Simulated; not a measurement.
A set of 12 reactions (group exchange), with CCSD(T)/CBS values in kJ/mol:

```csv
reaction,ΔE
`N/C=C/[SiH2]Cl` + `O[SiH2]OCS` → `O[SiH2]O[SiH2]Cl` + `N/C=C/CS`,-144.6
`C#CCC#N` + CH₃NH₂ → `C#CCCN` + `C#N`,0.9
`C=C[O][SnH3]` + `OCCCS` → `SC[CH2][SnH3]` + `C=COCO`,61.8
`C[Te][AsH]O` + `CC=S` → `C[Te]C(C)=S` + `O[AsH2]`,63.1
`NB(F)[SeH]` + `N[SiH](O)S` → `N[Si](O)(S)[SeH]` + `NBF`,-25.2
`[NH2][Al]([SiH3])[SiH2]O` + `CCC` → `CCC[SiH2]O` + `[NH2][AlH][SiH3]`,-1.1
`O/C=C/[SiH3]` + `BF` → `O/C=C/BF` + SiH₄,-42.6
`FC([SiH3])CCl` + `[SiH3][SnH3]` → `ClC[SiH2][SnH3]` + `FC[SiH3]`,-18.3
`C=NCO[SiH3]` + `[F][GeH3]` → `[F][GeH2][SiH3]` + `C=NCO`,75.5
`CS[Si](F)(F)Cl` + `C#CO[SiH3]` → `F[Si](F)(Cl)O[SiH3]` + `C#CSC`,-141.0
`[CH3][AlH][O][SiH](F)F` + `C=CI` → `[CH3][AlH]/[CH]=C/I` + `O[SiH](F)F`,151.3
`[CH3][Nb]([CH3])(=[O])[OH]` + `OC1=CC1` → `[CH3][Nb](=[O])([OH])[OH]` + `CC1=CC1`,-219.0
```

Computed with an electronic-structure code on PBE0-D4/def2-TZVP structures; ΔE is electronic, products minus reactants. CBS: MP2 limit from def2 TZ/QZ plus the TZ coupled-cluster correction, frozen cores. This one scheme is used for every species. Double bonds are as drawn, so ΔE can hold a change between cis and trans. DFT in def2-TZVPP. B3LYP here is the variant with VWN-RPA as its local correlation; programs differ in this. def2 core potentials past Kr. For As, Ge, I, Nb, Se, Sn, Te outer-core shells are correlated without core-valence functions, which leaves a few kJ/mol of doubt a bond. Scalar relativity is left out up to krypton. One conformer a species, not always the lowest.

Problem. Give the mean, mean absolute and largest difference (level minus CCSD(T)/CBS, kJ/mol) for: r2SCAN-D4, PBE0-D4, B3LYP-D4, ωB97X-V, ωB97M-V, B2PLYP, PBE, PBE0, HF/def2-TZVPP, SCS-MP2/def2-TZVPP, HF/def2-QZVPP, MP2/def2-QZVPP, MP2/CBS(def2), CCSD/CBS(def2). (Estimate.)

Solution. Computed: 
```tsv
level	mean	mean absolute	largest
r2SCAN-D4	1.7	5.4	12.6
PBE0-D4	2.3	8.6	18.3
B3LYP-D4	2.2	4.0	9.0
ωB97X-V	3.2	4.1	13.4
ωB97M-V	1.9	4.5	10.5
B2PLYP	1.6	3.1	6.7
PBE	3.4	12.7	24.4
PBE0	3.0	9.6	17.0
HF/def2-TZVPP	4.5	10.1	27.7
SCS-MP2/def2-TZVPP	0.0	3.7	11.0
HF/def2-QZVPP	4.6	10.9	27.2
MP2/def2-QZVPP	-1.9	3.8	8.4
MP2/CBS(def2)	-2.1	3.9	-7.0
CCSD/CBS(def2)	0.6	1.9	6.4
```

The largest T1 diagnostic in the set is 0.022, for `[CH3][Nb](=[O])([OH])[OH]` (customary mark 0.02).

CCSD(T)/CBS is a level of theory with its own doubt, and the functionals carry their triple-zeta basis error, so these figures describe this set and don't rank the functionals.

Wall times of runs on species here (3 to 15 atoms): PBE0-D4/def2-TZVPP single point (48 runs), 0.3 to 4.8 s each; r2SCAN-D4/def2-TZVPP single point (48 runs), 0.6 to 8 s each; wB97X-V/def2-TZVPP single point (48 runs), 0.85 to 13 s each; wB97M-V/def2-TZVPP single point (48 runs), 0.95 to 18 s each; PBE0-D4/def2-TZVP relaxation (48 runs), 1.3 s to 2.7 min each; PBE0-D4/def2-TZVP vibrational analysis (35 runs), 2.1 s to 4.1 min each. They ran on 2 to 8 threads of various AMD EPYC, Arm Neoverse and Intel Xeon processors (where recorded). Some hosts were shared with other jobs. The program was a development build.
